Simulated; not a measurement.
Isoelectronic series with 15 electrons, all held in the configuration [Ne] 3s2 3p3, which need not be the ground one along the series. Method: scalar-relativistic Kohn-Sham, PBEsol, spin-unpolarised, spherical densities, point nucleus; computed with a radial shooting solver on a logarithmic mesh with Libxc functionals. Total energies (hartree) and orbital eigenvalues (eV) (* marks an orbital that is empty in some or all of the ions):

ion,E (hartree),4s*,3d*,3p,3s,2p
Fr72+,-17714.1249,-5267.927,-8506.498,-9107.322,-9931.004,-21905.68
Ra73+,-18187.6717,-5423.219,-8739.665,-9361.271,-10226.28,-22497.64
Ac74+,-18669.8078,-5581.474,-8976.101,-9619.172,-10527.60,-23098.58
Th75+,-19160.7028,-5742.747,-9215.812,-9881.051,-10835.08,-23708.55
Pa76+,-19660.5352,-5907.094,-9458.806,-10146.93,-11148.87,-24327.63
U77+,-20169.4924,-6074.577,-9705.089,-10416.85,-11469.13,-24955.86
Np78+,-20687.7716,-6245.259,-9954.668,-10690.83,-11796.00,-25593.31
Pu79+,-21215.5805,-6419.207,-10207.55,-10968.89,-12129.67,-26240.05
Am80+,-21753.1385,-6596.490,-10463.74,-11251.07,-12470.29,-26896.12
Cm81+,-22300.6769,-6777.184,-10723.25,-11537.40,-12818.06,-27561.61
Bk82+,-22858.4405,-6961.366,-10986.09,-11827.90,-13173.17,-28236.56
Cf83+,-23426.6885,-7149.119,-11252.25,-12122.61,-13535.83,-28921.06
Es84+,-24005.6959,-7340.532,-11521.76,-12421.55,-13906.27,-29615.16
Fm85+,-24595.7547,-7535.696,-11794.61,-12724.77,-14284.71,-30318.93
Md86+,-25197.1755,-7734.710,-12070.82,-13032.28,-14671.41,-31032.43
No87+,-25810.2895,-7937.680,-12350.38,-13344.13,-15066.64,-31755.75
Lr88+,-26435.4503,-8144.718,-12633.31,-13660.33,-15470.68,-32488.94
Rf89+,-27073.0362,-8355.942,-12919.62,-13980.94,-15883.84,-33232.08
Db90+,-27723.4529,-8571.481,-13209.31,-14305.98,-16306.45,-33985.24
Sg91+,-28387.1362,-8791.471,-13502.39,-14635.48,-16738.85,-34748.48
Bh92+,-29064.5555,-9016.059,-13798.87,-14969.48,-17181.44,-35521.89
Hs93+,-29756.2178,-9245.404,-14098.75,-15308.02,-17634.61,-36305.53

Time and hardware: 22 timed runs behind this took 0.1 to 0.11 s of wall time each (median 0.11 s), on one thread (processor not recorded).
